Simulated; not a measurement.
The numbers below are computed, except where a source is named.
Species: K2+. Configuration: [Ne] 3s2 3p3 4f2 (not the ground configuration).

Code: a radial shooting solver on a logarithmic mesh with Libxc functionals. Model: scalar-relativistic Kohn-Sham, PBEsol, spin-polarised, spherical densities, point nucleus; open shells are filled with parallel spins first.

Energy parts (hartree):
| part | energy |
|---|---|
| total | -596.95108 |
| kinetic | 600.57837 |
| electron-nucleus | -1395.43123 |
| Hartree | 229.05004 |
| exchange-correlation | -31.14826 |

Orbitals (lengths in bohr, moments of r in powers of bohr):
orbital,occ.,eigenvalue (hartree),<1/r>
1s up,1,-131.2005,18.70
1s down,1,-131.1658,18.70
2s up,1,-14.81158,3.804
2s down,1,-14.77914,3.804
2p up,3,-12.14844,3.710
2p down,3,-12.10382,3.709
3s up,1,-2.86921,1.196
3s down,1,-2.67368,1.191
3p up,3,-2.20588,1.098
3p down,0,-2.01677,1.088
4f up,2,-0.28417,0.2494

The highest occupied level is 4f up at -7.733 eV. The configuration is held as typed, so some empty levels lie below it. The density falls to 0.001 e/bohr^3 at r = 5.45 bohr. Spin moment in Bohr magnetons: 5. Summed over all electrons, <r^2> = 57.85 bohr^2, which gives a Langevin (diamagnetic) susceptibility term of -45.8 x 10^-6 cm^3/mol.

The run behind this took 0.16 s on one thread (processor not recorded).
